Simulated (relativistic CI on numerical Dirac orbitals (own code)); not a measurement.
Computed by Dirac-Coulomb-Breit CI, separate exchange-only KLI orbitals for each configuration, model QED (radiative potential, 1s self-energy scaled to tabulated hydrogen-like ionisation energies up to Z = 110 and extrapolated), unscaled Slater integrals (own radial code, finite nucleus).

CI space (outside the closed core 1s2): 2s²2p⁴, 2s2p⁵, 2p⁶, 2s²2p³3s, 2s²2p³3p, 2s²2p³3d, 2p⁵3s, 2s2p⁴3s, 2s²2p³4s, 2p⁵3p, 2s²2p²3s², 2s²2p³4p, 2p⁵3d, 2s2p⁴3p, 2s²2p³4d, 2s²2p³4f, 2s²2p²3s3p, 2s2p⁴3d, 2s²2p³5s, 2s²2p²3s3d, 2s²2p³5p, 2s²2p²3p², 2s²2p³5d, 2s²2p³5f, 2s²2p³5g, 2s²2p²3p3d, 2s²2p²3d², 2s2p³3s², 2s2p⁴4s, 2s2p³3s3p, 2s2p⁴4p, 2s2p⁴4d, 2s2p⁴4f, 2s2p³3s3d, 2s2p³3p², 2s2p³3p3d. Levels of other configurations are missing.

At this charge energies of transitions that change n are usually good to better than 1 %, and those within a shell (Δn = 0) to a few per cent.

Outline of the computed level scheme of Ts CX. Lowest level of each configuration: 2s²2p⁴ ³P2 at 0.0 eV; 2s2p⁵ ³P°2 at 15040.8 eV; 2s²2p³3s ³P°2 at 19979.3 eV; 2s²2p³3p ³D2 at 20190.2 eV; 2s²2p³3d ³D°2 at 24550.9 eV; 2p⁶ ¹S0 at 30359.7 eV; 2s²2p³4s ³P°2 at 31272.2 eV; 2s²2p³4p ³D2 at 31354.6 eV; 2s²2p³4d ³D°2 at 33127.2 eV.

Some strong electric-dipole decays among the lowest 42 levels: 2s²2p³3d ³D°3 → 2s²2p⁴ ³P2 (1.5e+16 s⁻¹); 2s²2p³3d ¹P°1 → 2s²2p⁴ ¹S0 (9.6e+15 s⁻¹); 2s²2p³3d ³D°2 → 2s²2p⁴ ³P2 (6.9e+15 s⁻¹); 2p⁶ ¹S0 → 2s2p⁵ ¹P°1 (6.6e+15 s⁻¹); 2s²2p³4d ³D°3 → 2s²2p⁴ ³P2 (5.3e+15 s⁻¹); 2s2p⁵ ³P°0 → 2s²2p⁴ ³P1 (3.3e+15 s⁻¹); 2s²2p³4d ¹P°1 → 2s²2p⁴ ¹S0 (3.3e+15 s⁻¹); 2s2p⁵ ¹P°1 → 2s²2p⁴ ³P2 (2.8e+15 s⁻¹).

LS names give the leading component of a level, which can be under half, so a name can repeat, a term be missing and a line seem to break the LS rules.

Timing: the run behind this took 5.3 s (wall time) on one thread (processor not recorded).
